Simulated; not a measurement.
Values are calculated unless marked as measured or tabulated.
La2+, configuration [Xe] 5d1.

Code: a radial shooting solver on a logarithmic mesh with Libxc functionals. Model: Dirac Kohn-Sham, PBE, spin-unpolarised, spherical densities, finite nucleus; open shells fill j = l - 1/2 first; Fermi nuclear charge, rms radius 4.855 fm.

Energy parts (hartree):
part                       energy
total                  -8496.5180
kinetic                 9091.9182
electron-nucleus      -20645.0824
Hartree                 3260.2352
exchange-correlation    -203.5889

Orbitals (lengths in bohr, moments of r in powers of bohr):
[
 {"orbital": "1s1/2", "occ.": "2", "eigenvalue (hartree)": "-1423.238", "<r^4>": "1.918e-06"},
 {"orbital": "2s1/2", "occ.": "2", "eigenvalue (hartree)": "-226.8700", "<r^4>": "0.0003178"},
 {"orbital": "2p1/2", "occ.": "2", "eigenvalue (hartree)": "-213.9960", "<r^4>": "0.0002005"},
 {"orbital": "2p3/2", "occ.": "4", "eigenvalue (hartree)": "-198.8140", "<r^4>": "0.0002480"},
 {"orbital": "3s1/2", "occ.": "2", "eigenvalue (hartree)": "-48.89256", "<r^4>": "0.01308"},
 {"orbital": "3p1/2", "occ.": "2", "eigenvalue (hartree)": "-43.46336", "<r^4>": "0.01223"},
 {"orbital": "3p3/2", "occ.": "4", "eigenvalue (hartree)": "-40.50437", "<r^4>": "0.01437"},
 {"orbital": "3d3/2", "occ.": "4", "eigenvalue (hartree)": "-30.99289", "<r^4>": "0.01114"},
 {"orbital": "3d5/2", "occ.": "6", "eigenvalue (hartree)": "-30.35987", "<r^4>": "0.01171"},
 {"orbital": "4s1/2", "occ.": "2", "eigenvalue (hartree)": "-10.24528", "<r^4>": "0.3392"},
 {"orbital": "4p1/2", "occ.": "2", "eigenvalue (hartree)": "-8.24720", "<r^4>": "0.4007"},
 {"orbital": "4p3/2", "occ.": "4", "eigenvalue (hartree)": "-7.61770", "<r^4>": "0.4682"},
 {"orbital": "4d3/2", "occ.": "4", "eigenvalue (hartree)": "-4.34166", "<r^4>": "0.7387"},
 {"orbital": "4d5/2", "occ.": "6", "eigenvalue (hartree)": "-4.23234", "<r^4>": "0.7766"},
 {"orbital": "5s1/2", "occ.": "2", "eigenvalue (hartree)": "-1.88951", "<r^4>": "10.74"},
 {"orbital": "5p1/2", "occ.": "2", "eigenvalue (hartree)": "-1.34582", "<r^4>": "17.55"},
 {"orbital": "5p3/2", "occ.": "4", "eigenvalue (hartree)": "-1.25259", "<r^4>": "20.81"},
 {"orbital": "5d3/2", "occ.": "1", "eigenvalue (hartree)": "-0.54405", "<r^4>": "96.70"},
 {"orbital": "5d5/2", "occ.": "0", "eigenvalue (hartree)": "-0.53514", "<r^4>": "102.0"}
]

The highest occupied level is 5d3/2 at -14.804 eV. For comparison, the ionisation energy in NIST's Atomic Spectra Database is 19.177 eV (measured). In exact Kohn-Sham theory the highest level is minus the ionisation energy, but local and semilocal functionals leave it too shallow, through self-interaction and a potential that decays too fast; potentials with the right tail come closer. Summed over all electrons, <r^2> = 47.43 bohr^2, which gives a Langevin (diamagnetic) susceptibility term of -37.6 x 10^-6 cm^3/mol. The electron density at the nucleus is 3.517e+05 e/bohr^3. The density falls to 0.001 e/bohr^3 at r = 3.92 bohr.

Beside tabulated values, note that spin-unpolarised runs miss the spin-polarisation part of the exchange energy of open shells.

Timing: the calculation behind this took 0.17 s on one thread (processor not recorded).
